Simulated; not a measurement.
Values are calculated unless marked as measured or tabulated.
Species: Eu61+. Configuration: 1s1 2s1 (not the ground configuration).

Level of theory: Dirac Kohn-Sham, LDA (Slater exchange, Perdew-Wang correlation), spin-unpolarised, spherical densities, finite nucleus; Fermi nuclear charge, rms radius 5.1115 fm (a radial shooting solver on a logarithmic mesh with Libxc functionals).

Energy parts (eV):
part                      energy
total                  -71122.94
kinetic                 80448.49
electron-nucleus      -152145.03
Hartree                  1117.84
exchange-correlation     -544.24

Orbitals (lengths in bohr, moments of r in powers of bohr; r(max) is where P^2 peaks):
| orbital | occ. | eigenvalue (eV) | r(max) |
|---|---|---|---|
| 1s1/2 | 1 | -56187.33 | 0.01412 |
| 2s1/2 | 1 | -13997.28 | 0.07721 |

The highest occupied level is 2s1/2 at -13997.3 eV. The electron density at the nucleus is 2.872e+05 e/bohr^3. Summed over all electrons, <r^2> = 0.009937 bohr^2, which gives a Langevin (diamagnetic) susceptibility term of -0.00787 x 10^-6 cm^3/mol. The density falls to 0.001 e/bohr^3 at r = 0.32 bohr.

Timing: the calculation behind this took 0.01 s of wall time on one thread (processor not recorded).
